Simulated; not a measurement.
C2H8N2O2W⁺, that is W(NH)2(OMe)2 with one electron fewer. Charge 1, multiplicity 2. Geometry PBE-D4/def2-SVP, that of the neutral singlet; atoms count from 1.

```xyz
15

W    -0.206   -0.077    0.084
N    -0.686   -1.126    1.429
H    -1.311   -1.645    2.049
N    -1.662    0.478   -0.759
H    -2.665    0.563   -0.937
O     0.871   -1.066   -1.135
C     0.752   -2.134   -2.039
H    -0.059   -1.951   -2.780
H     0.535   -3.089   -1.508
H     1.709   -2.253   -2.591
O     0.732    1.429    0.774
C     0.533    2.493    1.668
H    -0.304    3.149    1.335
H     1.458    3.106    1.717
H     0.304    2.123    2.693
```

In the def2 sets W takes a core potential; there is no spin–orbit coupling.

Question: Estimate the Mulliken populations from the PBE0/def2-TZVP orbitals of the program.

Answer: 
```csv
atom,charge (e),spin (α − β),d electrons
W1,1.43,-0.33,3.54
N2,-0.44,0.58,–
H3,0.31,-0.01,–
N4,-0.44,0.56,–
H5,0.31,-0.01,–
O6,-0.39,0.09,–
C7,-0.21,0.00,–
H8,0.16,0.01,–
H9,0.16,0.01,–
H10,0.18,0.00,–
O11,-0.39,0.09,–
C12,-0.21,0.00,–
H13,0.16,0.01,–
H14,0.18,0.00,–
H15,0.16,0.01,–
```
Mulliken values depend strongly on the basis.

Question: Where does the spin sit?

Answer: Summed by element: W -0.33, N 1.14, H 0.01, O 0.18, C -0.01, of 1 unpaired in all. Largest on single atoms: N2 0.58, N4 0.56, W1 -0.33.

Question: And the Mayer bond orders between heavy atoms (over 0.3)?

Answer: W1–N2 1.82 (1.77 Å); W1–N4 1.85 (1.77 Å); W1–O6 1.14 (1.90 Å); W1–O11 1.14 (1.90 Å); O6–C7 0.89 (1.40 Å); O11–C12 0.89 (1.40 Å).
